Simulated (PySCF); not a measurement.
Isomers of C2H4BN. Isolated molecules, 0 K electronic values unless said otherwise. One relaxed conformer stands for each flexible species; it need not be the lowest. Strings in code marks are SMILES.

These are PySCF with CAM-B3LYP-D3(BJ)/def2-TZVP values and carry that method's errors. All candidates: neutral, multiplicity 1. Delta-SCF ions had no search for a lower state. Excitations are Tamm–Dancoff values on a coarser integration grid. The basis has no diffuse functions, so Rydberg states are missing or too high.

```
Quantity                                  Result
--------------------------------------  --------
LUMO                                    -1.53 eV
vertical ionisation energy (Delta-SCF)  12.02 eV
S1 excitation (TDA)                      5.06 eV
```

Problem. Identify which member has these values.
A) `[H]/B=C/N=C`
B) `BN=C=C`
C) `CBC#N`
D) `[H]/N=C\C=B`

Solution. C, `CBC#N`. The others give `BN=C=C`: -0.17 eV, 9.17 eV, 4.64 eV; `[H]/N=C\C=B`: -1.04 eV, 9.17 eV, 3.00 eV; `[H]/B=C/N=C`: -0.72 eV, 8.60 eV, 2.69 eV
